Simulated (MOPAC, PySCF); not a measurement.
[Cd(Cl)(OCH3)], neutral singlet in the gas phase. 

Cartesian coordinates (Å):
```xyz
7

Cd    -0.2243    -0.1503     0.2558
Cl     1.7312    -0.3340     1.4113
O     -1.9375    -0.1524    -0.7119
C     -2.4482     1.0010    -1.3258
H     -2.6525     1.8321    -0.6189
H     -3.4146     0.7394    -1.7965
H     -1.7998     1.4043    -2.1316
```
Charge 0, multiplicity 1.

All levels are single points at this geometry (r2SCAN-D4/def2-SVP); Pople sets use spherical d functions. Orbital energies aren't observables, and empty levels follow the basis.

| level | HOMO (eV) | LUMO (eV) | gap (eV) | dipole (D) | vertical IE, Delta-SCF (eV) |
|---|---|---|---|---|---|
| B3LYP-D3(BJ)/def2-TZVP in PySCF | -7.31 | -2.21 | 5.10 | 1.63 | – |
| PBE-D3(BJ)/def2-TZVP in PySCF | -6.03 | -2.77 | 3.26 | 1.66 | – |
| TPSSh-D3(BJ)/def2-TZVP in PySCF | -6.71 | -2.24 | 4.47 | 1.69 | – |
| B3LYP/6-311+G** (LANL2DZ on Cd) in PySCF | -7.24 | -2.34 | 4.90 | 1.77 | – |
| B3LYP/6-31G* (LANL2DZ on Cd) in PySCF | -6.95 | -2.14 | 4.81 | 1.93 | 9.42 |
| B3LYP/LANL2DZ in PySCF | -7.00 | -2.24 | 4.76 | 2.23 | – |
| BP86/6-31G* (LANL2DZ on Cd) in PySCF | -5.78 | -2.77 | 3.01 | 2.02 | – |
| M06-2X/6-31G* (LANL2DZ on Cd) in PySCF | -8.77 | -1.11 | 7.66 | 1.86 | – |
| PBE/6-31G* (LANL2DZ on Cd) in PySCF | -5.65 | -2.66 | 2.99 | 2.01 | – |
| SVWN5/6-31G* (LANL2DZ on Cd) in PySCF | -5.82 | -2.94 | 2.88 | 2.07 | – |
| HF/6-31G* (LANL2DZ on Cd) in PySCF | -11.21 | 1.32 | 12.53 | 1.90 | 8.70 |
| PM3 in MOPAC | -9.98 | -0.43 | 9.54 | 2.04 | – |
| PM7 in MOPAC | -10.63 | -1.85 | 8.78 | 3.27 | – |
